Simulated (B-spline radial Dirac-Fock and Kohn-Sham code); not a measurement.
**Electron momentum distribution of Fr²⁷⁺: Compton profiles**

System: the Fr²⁷⁺ ion, [Kr] 4d10 4f14.

Level of theory: the impulse approximation on Dirac-Fock orbitals of the configuration average with a finite nucleus; a radial B-spline solver. pz is in atomic units of momentum; subshell profiles are per electron, for a selection of subshells; open shells are spread over both j values by their weights.

| pz | J total | J 3s1/2 | J 4f5/2 | J 4f7/2 |
| --- | --- | --- | --- | --- |
| 0 | 2.892 | 0.0633 | 0.0502 | 0.0508 |
| 0.6 | 2.884 | 0.0628 | 0.0502 | 0.0508 |
| 0.81 | 2.877 | 0.0624 | 0.0502 | 0.0508 |
| 1.1 | 2.863 | 0.0618 | 0.0502 | 0.0508 |
| 1.5 | 2.837 | 0.0605 | 0.0502 | 0.0508 |
| 2 | 2.792 | 0.0585 | 0.0502 | 0.0508 |
| 2.7 | 2.705 | 0.0548 | 0.0501 | 0.0507 |
| 3.6 | 2.546 | 0.0491 | 0.0497 | 0.0503 |
| 4.9 | 2.231 | 0.0398 | 0.0474 | 0.0478 |
| 6.6 | 1.746 | 0.0276 | 0.0402 | 0.0403 |
| 8.9 | 1.182 | 0.0150 | 0.0267 | 0.0264 |
| 12 | 0.7267 | 0.00677 | 0.0125 | 0.0121 |
| 16 | 0.4328 | 0.00488 | 0.00411 | 0.00393 |
| 22 | 0.2254 | 0.00430 | 0.000765 | 0.000713 |
| 30 | 0.1096 | 0.00185 | 9.54e-05 | 8.60e-05 |

J(0) = 2.892. The 4f7/2 subshell gives the largest part, 14 %.

Mean momentum ⟨p⟩ by subshell (a.u.): 1s1/2 100, 2s1/2 35.7, 2p1/2 46.6, 2p3/2 38.7, 3s1/2 17.9, 3p1/2 21.3, 3p3/2 18.9, 3d3/2 22.8, 3d5/2 22.0, 4s1/2 9.52, 4p1/2 10.7, 4p3/2 9.80, 4d3/2 11.0, 4d5/2 10.7, 4f5/2 11.7, 4f7/2 11.6.

Values without a named source are computed, but for edge energies of neutral atoms, which are taken from tables.
